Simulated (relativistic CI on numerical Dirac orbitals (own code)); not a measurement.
# Inner-shell lines of Sr⁹⁺

Method of calculation: Dirac-Coulomb-Breit CI, KLI orbitals optimised for each configuration, a model potential for QED, unscaled Slater integrals (own radial code, finite nucleus).

CI space (outside the closed core [Ar]): 3d10 4s, 3d9 4s 4p, 3d9 4s 4f, 3d9 4s 5p, 3d9 4p2, 3d10 4p, 3d9 4p 4f. Levels of other configurations are missing.

The table holds the strongest lines. The upper levels have an inner-shell vacancy. Auger decay, open to those above the ionisation limit, is not computed, and radiative decays to configurations outside the model are missing too. Absolute energies can be off by a few tenths of a per cent, and with unscaled integrals term splittings come out 10 to 25 % too wide, so close lines can change order. LS names give the leading component, which can be well under half, for lower levels too. Brackets number the levels in order of energy.

```
E (eV)                    Upper                Lower   A (s⁻¹)  gA (s⁻¹)
138.36   3d9 4s 4p 2P°_3/2 [15]   3d10 4s 2S_1/2 [1]  7.01e+10  2.80e+11
138.51   3d9 4s 4p 2P°_1/2 [16]   3d10 4s 2S_1/2 [1]  1.12e+11  2.25e+11
141.41      3d9 4p2 4F_3/2 [36]  3d10 4p 2P°_1/2 [2]  4.12e+10  1.65e+11
141.88      3d9 4p2 2D_3/2 [38]  3d10 4p 2P°_1/2 [2]  5.95e+10  2.38e+11
142.57      3d9 4p2 2P_3/2 [47]  3d10 4p 2P°_3/2 [3]  6.16e+10  2.47e+11
142.74      3d9 4p2 2D_5/2 [48]  3d10 4p 2P°_3/2 [3]  1.25e+11  7.51e+11
143.37      3d9 4p2 2D_3/2 [50]  3d10 4p 2P°_3/2 [3]  8.09e+10  3.23e+11
145.31   3d9 4s 4p 2P°_3/2 [21]   3d10 4s 2S_1/2 [1]  6.91e+10  2.76e+11
208.36   3d9 4s 4f 4D°_3/2 [69]   3d10 4s 2S_1/2 [1]  4.42e+10  1.77e+11
209.62   3d9 4p 4f 4P_5/2 [176]  3d10 4p 2P°_3/2 [3]  3.66e+10  2.19e+11
210.35   3d9 4p 4f 4P_3/2 [190]  3d10 4p 2P°_3/2 [3]  6.38e+10  2.55e+11
210.72   3d9 4s 4f 2D°_3/2 [89]   3d10 4s 2S_1/2 [1]  1.60e+11  6.42e+11
211.02   3d9 4p 4f 2D_5/2 [200]  3d10 4p 2P°_3/2 [3]  1.36e+11  8.18e+11
211.30   3d9 4p 4f 2D_5/2 [202]  3d10 4p 2P°_3/2 [3]  3.17e+10  1.90e+11
211.98   3d9 4p 4f 2D_5/2 [212]  3d10 4p 2P°_3/2 [3]  2.81e+11  1.68e+12
212.20   3d9 4p 4f 4P_3/2 [190]  3d10 4p 2P°_1/2 [2]  4.63e+10  1.85e+11
212.43  3d9 4s 5p 2P°_3/2 [101]   3d10 4s 2S_1/2 [1]  5.89e+10  2.35e+11
212.45   3d9 4p 4f 2D_3/2 [195]  3d10 4p 2P°_1/2 [2]  6.88e+11  2.75e+12
212.56  3d9 4s 4f 2P°_1/2 [103]   3d10 4s 2S_1/2 [1]  1.64e+12  3.29e+12
212.65   3d9 4p 4f 2F_5/2 [217]  3d10 4p 2P°_3/2 [3]  4.81e+10  2.89e+11
212.78  3d9 4s 4f 2P°_3/2 [105]   3d10 4s 2S_1/2 [1]  1.43e+12  5.71e+12
213.04   3d9 4p 4f 2P_1/2 [201]  3d10 4p 2P°_1/2 [2]  1.27e+12  2.54e+12
213.07   3d9 4p 4f 2P_3/2 [220]  3d10 4p 2P°_3/2 [3]  1.30e+12  5.18e+12
213.11   3d9 4p 4f 2P_1/2 [221]  3d10 4p 2P°_3/2 [3]  1.91e+11  3.82e+11
213.15   3d9 4p 4f 2D_3/2 [203]  3d10 4p 2P°_1/2 [2]  3.83e+11  1.53e+12
213.33   3d9 4p 4f 4D_3/2 [206]  3d10 4p 2P°_1/2 [2]  1.18e+11  4.71e+11
213.36  3d9 4s 5p 2P°_3/2 [110]   3d10 4s 2S_1/2 [1]  6.13e+10  2.45e+11
213.77   3d9 4p 4f 2P_3/2 [211]  3d10 4p 2P°_1/2 [2]  2.53e+11  1.01e+12
213.92   3d9 4p 4f 2D_5/2 [224]  3d10 4p 2P°_3/2 [3]  8.94e+11  5.36e+12
214.09   3d9 4p 4f 2D_3/2 [225]  3d10 4p 2P°_3/2 [3]  3.26e+11  1.30e+12
214.25   3d9 4p 4f 2S_1/2 [226]  3d10 4p 2P°_3/2 [3]  1.62e+12  3.24e+12
214.31   3d9 4p 4f 4F_3/2 [216]  3d10 4p 2P°_1/2 [2]  1.16e+11  4.63e+11
214.67   3d9 4p 4f 2F_5/2 [228]  3d10 4p 2P°_3/2 [3]  1.43e+11  8.61e+11
214.97   3d9 4p 4f 2P_1/2 [221]  3d10 4p 2P°_1/2 [2]  2.21e+11  4.43e+11
216.11   3d9 4p 4f 2S_1/2 [226]  3d10 4p 2P°_1/2 [2]  1.63e+11  3.27e+11
```

Run time: the calculation behind this needed 1.1 s of wall time on one thread (processor not recorded).
